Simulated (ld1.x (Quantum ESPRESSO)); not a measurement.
**Building the PAW potential for Yb (Z = 70) (PBE, non-relativistic).**

Input for ld1.x (Quantum ESPRESSO) 7.5:

```
&input
   title='Yb', zed=70., rel=0, dft='PBE', iswitch=3,
   config='[Xe] 4f14 5d0 6s1.75 6p0',
   nld=4, rlderiv=4.75, eminld=-3.0, emaxld=5.0, deld=0.02
 /
 &inputp
   pseudotype=3, lpaw=.true., tm=.true., lloc=-1, rcloc=0.60,
   nlcc=.true., new_core_ps=.true., rcore=0.65,
   which_augfun='BESSEL', rmatch_augfun=0.60,
   file_pseudopw='Yb.UPF', file_wfcaegen='ae.wfc', file_wfcncgen='nc.wfc', file_beta='beta', file_chi='chi', file_wfcusgen='us.wfc'
 /
8
6S  1  0   1.75   0.00  3.60  3.85  0.0
6S  1  0   0.00   0.40  3.60  3.85  0.0
6P  2  1   0.00   0.00  3.35  4.40  0.0
6P  2  1   0.00   0.60  3.35  4.40  0.0
5D  3  2   0.00   0.00  2.30  2.70  0.0
5D  3  2   0.00   0.35  2.30  2.70  0.0
4F  4  3  14.00   0.00  0.65  0.80  0.0
4F  4  3   0.00   0.15  0.65  0.80  0.0
 &test
   configts(1)='4f14 5d0 6s1.75 6p0'
 /
```

Command:

```bash
ld1.x < Yb.in > Yb.out
```

The program printed (shortened: banner, matrices, multipoles, cross overlaps and the repeated all-electron block are left out):

```
[... start of the log left out ...]
       Zero norm: self consistency problem; state:  3 (l=  0, j=0.0)
       Zero norm: self consistency problem; state:  3 (l=  0, j=0.0)
       Zero norm: self consistency problem; state:  3 (l=  0, j=0.0)
       Zero norm: self consistency problem; state:  3 (l=  0, j=0.0)
       Zero norm: self consistency problem; state:  3 (l=  0, j=0.0)
       Zero norm: self consistency problem; state:  3 (l=  0, j=0.0)
       Zero norm: self consistency problem; state:  3 (l=  0, j=0.0)
       Zero norm: self consistency problem; state:  3 (l=  0, j=0.0)
       Zero norm: self consistency problem; state:  3 (l=  0, j=0.0)
       Zero norm: self consistency problem; state:  3 (l=  0, j=0.0)
       Zero norm: self consistency problem; state:  3 (l=  0, j=0.0)
       Zero norm: self consistency problem; state:  3 (l=  0, j=0.0)
       Zero norm: self consistency problem; state:  3 (l=  0, j=0.0)
       Zero norm: self consistency problem; state:  3 (l=  0, j=0.0)
       Zero norm: self consistency problem; state:  3 (l=  0, j=0.0)
       Zero norm: self consistency problem; state:  3 (l=  0, j=0.0)
       Zero norm: self consistency problem; state:  3 (l=  0, j=0.0)
       Zero norm: self consistency problem; state:  3 (l=  0, j=0.0)
       Zero norm: self consistency problem; state:  3 (l=  0, j=0.0)
       Zero norm: self consistency problem; state:  3 (l=  0, j=0.0)
       Zero norm: self consistency problem; state:  3 (l=  0, j=0.0)
       Zero norm: self consistency problem; state:  3 (l=  0, j=0.0)
       Zero norm: self consistency problem; state:  3 (l=  0, j=0.0)
       Zero norm: self consistency problem; state:  3 (l=  0, j=0.0)
       Zero norm: self consistency problem; state:  3 (l=  0, j=0.0)
       Zero norm: self consistency problem; state:  3 (l=  0, j=0.0)
       Zero norm: self consistency problem; state:  3 (l=  0, j=0.0)
       Zero norm: self consistency problem; state:  3 (l=  0, j=0.0)
       Zero norm: self consistency problem; state:  3 (l=  0, j=0.0)

 %%%%%%%%%%%%%%%%%%%%%%%%%%%%%%%%%%%%%%%%%%%%%%%%%%%%%%%%%%%%%%%%%%%%%%%%%%%%%%
     Error in routine run_pseudo (1):
     Errors in PS-KS equation
 %%%%%%%%%%%%%%%%%%%%%%%%%%%%%%%%%%%%%%%%%%%%%%%%%%%%%%%%%%%%%%%%%%%%%%%%%%%%%%

     stopping ...
```

The run stopped because the pseudo-atom solver did not find the valence states with the expected number of nodes, which is the usual sign of a ghost state.

The run took about 0.78 s on one core of a shared server CPU.
